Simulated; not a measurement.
Ge(OAc)2 (C4H6GeO4), 15 atoms. Hardware: 4 threads of Arm Neoverse V1 on a shared host.

Correlated methods freeze 17 core orbitals; core or outer-core shells of Ge are correlated, in sets that lack core-valence functions.

(1) How many basis functions does each of these runs have, and roughly what does it cost? PBE with 15 % exact exchange/def2-SVP, charge 0 singlet, energy, from earlier orbitals; PBE-D4/def2-TZVP, charge 1 doublet at the geometry of the charge 0 singlet, energy, from earlier orbitals; PBE0-D4/def2-SVP, charge 0 singlet, energy, from earlier orbitals; PBE-D4/def2-SVP, charge -1 doublet at the geometry of the charge 0 singlet, energy, from earlier orbitals; PBE-D4/def2-TZVPD, charge 0 singlet, energy, from earlier orbitals; r2SCAN-D4/def2-TZVP, charge 0 triplet at the geometry of the charge 0 singlet, energy, from earlier orbitals; PBE-D4/def2-SVP, charge 0 singlet, energy, from earlier orbitals; CCSD(T)/def2-SVP, charge 0 singlet, energy, from earlier orbitals; PBE-D4/def2-SVP, charge 0 singlet, relaxation, 28 steps; PBE-QIDH/def2-TZVP, charge 0 singlet, energy, from earlier orbitals; r2SCAN-D4/def2-TZVP, charge 0 singlet, energy, from earlier orbitals; BHLYP-D4/def2-TZVP, charge 0 singlet, energy, from earlier orbitals.

Results:

(1) Other jobs shared the machine, so times can vary by a factor of up to 3. A dash marks memory too small to be measured apart from the calling script's.

```csv
run,functions,fitting or Cholesky vectors,wall time,peak host memory (GiB)
"PBE-D4/def2-SVP, charge 0 singlet, energy, from earlier orbitals",174,1903,3.1 s,–
"PBE with 15 % exact exchange/def2-SVP, charge 0 singlet, energy, from earlier orbitals",174,1725,4.7 s,–
"PBE-D4/def2-SVP, charge -1 doublet at the geometry of the charge 0 singlet, energy, from earlier orbitals",174,1903,5.5 s,–
"PBE0-D4/def2-SVP, charge 0 singlet, energy, from earlier orbitals",174,1725,6 s,–
"PBE-D4/def2-TZVPD, charge 0 singlet, energy, from earlier orbitals",416,2111,14 s,0.97
"r2SCAN-D4/def2-TZVP, charge 0 singlet, energy, from earlier orbitals",332,1946,14 s,–
"PBE-D4/def2-TZVP, charge 1 doublet at the geometry of the charge 0 singlet, energy, from earlier orbitals",332,1946,14 s,0.68
"BHLYP-D4/def2-TZVP, charge 0 singlet, energy, from earlier orbitals",332,2316,16 s,1.3
"PBE-QIDH/def2-TZVP, charge 0 singlet, energy, from earlier orbitals",332,2249,27 s,1.3
"r2SCAN-D4/def2-TZVP, charge 0 triplet at the geometry of the charge 0 singlet, energy, from earlier orbitals",332,1946,32 s,0.78
"PBE-D4/def2-SVP, charge 0 singlet, relaxation, 28 steps",174,1903,63 s,–
"CCSD(T)/def2-SVP, charge 0 singlet, energy, from earlier orbitals",174,1725,3 min,2.3
```
